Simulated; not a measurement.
Reactions of CH$_{5}$AlOS, SMILES `[CH3][Al]([OH])[SH]`.

Computed with an electronic-structure code on PBE0-D4/def2-TZVP structures; ΔE is electronic, products minus reactants. CCSD(T)/CBS adds triple-zeta CCSD(T) − MP2 to the extrapolated MP2 energy (def2 sets, frozen cores). This one scheme is used for every species. Functionals use def2-TZVPP. Open shells (•) are unrestricted, without spin–orbit coupling. For Br outer-core shells are correlated without core-valence functions, which leaves a few kJ/mol of doubt a bond. Scalar relativity is left out up to krypton. One conformer a species, not always the lowest.

```tsv
reaction	CCSD(T)/CBS(def2) (kJ/mol)
`[CH3][Al]([OH])[SH]` + H–F → `[CH3][Al]([F])[SH]` + H₂O	-49
`[CH3][Al]([OH])[SH]` + `C=NC` → `C/C=N/C` + `[OH][AlH][SH]`	26
`[CH3][Al]([OH])[SH]` → `[CH3][Al][SH]`• + `[OH]`•	559
`[CH3][Al]([OH])[SH]` + H₂ → `[CH3][AlH][SH]` + H₂O	119
`[CH3][Al]([OH])[SH]` + H–F → `[OH][Al]([F])[SH]` + CH₄	?
`[CH3][Al]([OH])[SH]` + H₂S → `[CH3][Al]([SH])[SH]` + H₂O	?
`[CH3][Al]([OH])[SH]` + NH₃ → `[CH3][Al]([NH2])[OH]` + H₂S	?
`[CH3][Al]([OH])[SH]` + HBr → `[CH3][Al]([SH])[Br]` + H₂O	-33
`[CH3][Al]([OH])[SH]` + `O[SiH3]` → `[OH][Al]([SH])[O][SiH3]` + CH₄	-159
`[CH3][Al]([OH])[SH]` + H₂ → `[OH][AlH][SH]` + CH₄	-18
```

Question: Fill in the missing values. (Estimate.)

Answer: the program gave: `[CH3][Al]([OH])[SH]` + H–F → `[OH][Al]([F])[SH]` + CH₄: -179.5 kJ/mol; `[CH3][Al]([OH])[SH]` + H₂S → `[CH3][Al]([SH])[SH]` + H₂O: +20.4 kJ/mol; `[CH3][Al]([OH])[SH]` + NH₃ → `[CH3][Al]([NH2])[OH]` + H₂S: +28.3 kJ/mol.

Largest T1 diagnostic: 0.014, for `[CH3][Al][SH]`•.

Wall-clock times of runs on species here (2 to 11 atoms): PBE0-D4/def2-TZVPP single point (21 runs), 0.05 to 5.5 s each; PBE0-D4/def2-TZVP vibrational analysis (20 runs), 0.15 s to 2.7 min each. They ran on 2 to 4 threads of AMD EPYC 7R13 or Arm Neoverse V1 (where recorded). Some hosts were shared, and the program was a development build.
